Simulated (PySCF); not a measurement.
H3F2GaS (SMILES S.[F][GaH][F]), singlet, at the geometry of the source list; M062X/6-31G, IEF-PCM(tetrahydrofuran) (PySCF).

The PySCF input:
```python
from pyscf import gto, scf, dft, solvent

mol = gto.M(
    atom='''
Ga    0.21930000   -0.59790000   -0.80100000
H    -0.05470000   -2.07680000   -0.73160000
F     1.74600000   -0.03750000   -0.10290000
F    -0.31900000    0.31540000   -2.18730000
S    -1.07140000    0.72160000    0.98820000
H    -0.44180000    0.06910000    1.96840000
H    -0.07840000    1.60630000    0.86610000
''',
    basis='6-31g',
    verbose=4,
)

mf = dft.RKS(mol)
mf.xc = 'm062x'
mf = mf.PCM()
mf.with_solvent.method = 'IEF-PCM'
mf.with_solvent.eps = 7.4257
mf.kernel()
```

Write the output that PySCF gives for this input, abridged.


```
PySCF version 2.14.0

[INPUT] verbose = 4
[INPUT] num. atoms = 7
[INPUT] num. electrons = 68
[INPUT] charge = 0
[INPUT] spin (= nelec alpha-beta = 2S) = 0
[INPUT] symmetry False subgroup None
[INPUT] Mole.unit = angstrom
[INPUT] Symbol           X                Y                Z      unit          X                Y                Z       unit  Magmom
[INPUT]  1 Ga     0.219300000000  -0.597900000000  -0.801000000000 AA    0.414416939117  -1.129867249877  -1.513670625777 Bohr   0.0
[INPUT]  2 H     -0.054700000000  -2.076800000000  -0.731600000000 AA   -0.103368019014  -3.924583215497  -1.382523632732 Bohr   0.0
[INPUT]  3 F      1.746000000000  -0.037500000000  -0.102900000000 AA    3.299461813491  -0.070864729671  -0.194452818218 Bohr   0.0
[INPUT]  4 F     -0.319000000000   0.315400000000  -2.187300000000 AA   -0.602822633736   0.596019619688  -4.133397952261 Bohr   0.0
[INPUT]  5 S     -1.071400000000   0.721600000000   0.988200000000 AA   -2.024652569859   1.363626371486   1.867427356295 Bohr   0.0
[INPUT]  6 H     -0.441800000000   0.069100000000   1.968400000000 AA   -0.834881001833   0.130580075207   3.719736903594 Bohr   0.0
[INPUT]  7 H     -0.078400000000   1.606300000000   0.866100000000 AA   -0.148154528166   3.035467073889   1.636691796486 Bohr   0.0

nuclear repulsion = 379.72805543759
number of shells = 34
number of NR pGTOs = 192
number of NR cGTOs = 64
basis = 6-31g
ecp = {}

******** <class 'pyscf.solvent._attach_solvent.PCMRKS'> ********
method = PCMRKS
initial guess = minao
damping factor = 0
level_shift factor = 0
DIIS = <class 'pyscf.scf.diis.CDIIS'>
diis_start_cycle = 1
diis_space = 8
diis_damp = 0
SCF conv_tol = 1e-09
SCF conv_tol_grad = None
SCF max_cycles = 50
direct_scf = True
direct_scf_tol = 1e-13
XC library pyscf.dft.libxc version 7.1.2
    S. Lehtola, C. Steigemann, M. J. T. Oliveira, and M. A. L. Marques,  SoftwareX 7, 1–5 (2018)
XC functionals = m062x
    Y. Zhao and D. G. Truhlar,  Theor. Chem. Acc. 120, 215 (2008)
    Y. Zhao and D. G. Truhlar,  Theor. Chem. Acc. 120, 215 (2008)
radial grids:
    Treutler-Ahlrichs [JCP 102, 346 (1995); DOI:10.1063/1.469408] (M4) radial grids

becke partition: Becke, JCP 88, 2547 (1988); DOI:10.1063/1.454033
pruning grids: <function nwchem_prune>
grids dens level: 3
symmetrized grids: False
atomic radii adjust function: <function treutler_atomic_radii_adjust>
small_rho_cutoff = 0
******** <class 'pyscf.solvent.pcm.PCM'> (In testing) ********

WARN: PCM is an experimental feature. It is still in testing.
Features and APIs may be changed in the future.

lebedev_order = 29 (302 grids per sphere)
eps = 7.4257
frozen = False
Set gradient conv threshold to 3.16228e-05
Initial guess from minao.
tot grids = 97736
PCM E_diel = -0.000927834402072494
Solvent Energy = -0.000927834402072494
init E= -2523.5619045836
  HOMO = -0.32577795462418  LUMO = -0.00448887048841184  gap/eV = 8.74272
PCM E_diel = -0.0322089361025814
Solvent Energy = -0.0322089361025814
cycle= 1 E= -2523.98259027453  delta_E= -0.421  |g|= 0.83  |ddm|= 2.43
  HOMO = -0.297731453235423  LUMO = 0.0309750043638339  gap/eV = 8.94456
PCM E_diel = -0.0148218250715749
Solvent Energy = -0.0148218250715749
cycle= 2 E= -2523.94192504883  delta_E= 0.0407  |g|= 1.04  |ddm|= 1.48
  HOMO = -0.373806131138472  LUMO = 0.0315391703231733  gap/eV = 11.03001
PCM E_diel = -0.0215300655293394
Solvent Energy = -0.0215300655293394
cycle= 3 E= -2524.11511931552  delta_E= -0.173  |g|= 0.0342  |ddm|= 0.758
  HOMO = -0.373685364781851  LUMO = 0.0339327741124937  gap/eV = 11.09185
PCM E_diel = -0.0214748944585894
Solvent Energy = -0.0214748944585894
cycle= 4 E= -2524.11531209356  delta_E= -0.000193  |g|= 0.0189  |ddm|= 0.0381
  HOMO = -0.372493602445157  LUMO = 0.0346644124283637  gap/eV = 11.07933
PCM E_diel = -0.0214385558394502
Solvent Energy = -0.0214385558394502
cycle= 5 E= -2524.11535577385  delta_E= -4.37e-05  |g|= 0.00284  |ddm|= 0.0146
  HOMO = -0.372488712547729  LUMO = 0.0345583686855315  gap/eV = 11.07632
PCM E_diel = -0.02141296417385
Solvent Energy = -0.02141296417385
cycle= 6 E= -2524.11535786079  delta_E= -2.09e-06  |g|= 0.000847  |ddm|= 0.0048
  HOMO = -0.372620401787406  LUMO = 0.0345097019419254  gap/eV = 11.07857
PCM E_diel = -0.0214133855033599
Solvent Energy = -0.0214133855033599
cycle= 7 E= -2524.11535807731  delta_E= -2.17e-07  |g|= 0.00029  |ddm|= 0.00139
  HOMO = -0.372616478011699  LUMO = 0.0345144617422322  gap/eV = 11.07860
PCM E_diel = -0.021411737762537
Solvent Energy = -0.021411737762537
cycle= 8 E= -2524.11535809712  delta_E= -1.98e-08  |g|= 0.000127  |ddm|= 0.000388
  HOMO = -0.372605993927793  LUMO = 0.0345181510915018  gap/eV = 11.07841
PCM E_diel = -0.0214114869122476
Solvent Energy = -0.0214114869122476
cycle= 9 E= -2524.11535810053  delta_E= -3.41e-09  |g|= 1.21e-05  |ddm|= 0.000134
  HOMO = -0.37260650647073  LUMO = 0.0345175601119236  gap/eV = 11.07841
PCM E_diel = -0.0214113876098239
Solvent Energy = -0.0214113876098239
cycle= 10 E= -2524.1153581006  delta_E= -7.23e-11  |g|= 1.52e-06  |ddm|= 2.66e-05
  HOMO = -0.372606339811551  LUMO = 0.0345177112483013  gap/eV = 11.07841
PCM E_diel = -0.0214113846172442
Solvent Energy = -0.0214113846172442
Extra cycle  E= -2524.1153581006  delta_E= 5e-12  |g|= 8.06e-07  |ddm|= 3.64e-06
converged SCF energy = -2524.1153581006
```
